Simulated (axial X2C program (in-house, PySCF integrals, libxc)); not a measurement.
Levels of McF⁻ by electron attachment to McF (EOM-EA-CCSD)

Calculated with an in-house all-electron X2C program for linear molecules (integrals from PySCF): two-component X2C with atomic mean-field Coulomb and Gaunt terms, Gaussian nuclei, basis Mc dyall-acv3z, F dyall-av3z with contracted cores.

R = 2.307 Å (near the PBE0 minimum at charge 0 of the determinant lowest at the starting distance; the state shown can have its own minimum elsewhere).

Levels of McF⁻ obtained by attaching an electron to McF:

| Ω | binding energy (eV) | above lowest (cm⁻¹) | attached spinor | one-particle weight |
| --- | --- | --- | --- | --- |
| 3/2 | 0.158 | 0 | 90% Mc pπ | 0.98 |
| 1/2 | -0.004 | 1312 | 52% Mc pσ, 36% Mc sσ, 8% Mc pπ | 0.99 |
| 1/2 | -0.579 | 5949 | 83% Mc pπ, 6% Mc sσ | 1.00 |
| 1/2 | -1.026 | 9556 | 46% Mc sσ, 31% Mc pσ, 20% Mc dσ | 0.99 |
| 3/2 | -1.107 | 10210 | 98% Mc pπ | 0.99 |
| 1/2 | -1.451 | 12983 | 65% Mc pσ, 21% Mc pπ, 7% Mc dσ | 0.99 |
| 3/2 | -1.972 | 17186 | 99% Mc dδ | 0.99 |
| 5/2 | -2.043 | 17758 | 100% Mc dδ | 1.00 |
| 1/2 | -2.061 | 17901 | 88% Mc dπ | 1.00 |
| 3/2 | -2.112 | 18311 | 92% Mc dπ | 1.00 |

Negative binding energies belong to unbound states, resonances or levels that the basis set holds; within some tenths of an eV of zero the sign is not settled.

This point took 20 s on 1 thread of Arm Neoverse N1, with other jobs on the host.

Reference electrons by ω block (each with its −ω partner): 1/2: 34, 3/2: 18, 5/2: 8, 7/2: 2. 12 electrons of McF correlated (inner shells frozen), 92 natural virtual spinors (a truncated set); levels can be off by some tenths of an eV. Roots sought by Ω: (1/2: 5, 3/2: 4, 5/2: 2, 7/2: 1); the list ends where they run out and leaves out roots under 60 % one-particle weight. The solver can skip a root, and states that need a further excitation, which the method places far too high, are missing though they may lie low or lowest. T1 of the reference 0.021 (Lee–Taylor). Number of frozen shells: Mc 6 s, 5 p, 4 d, 2 f; F 1 s.
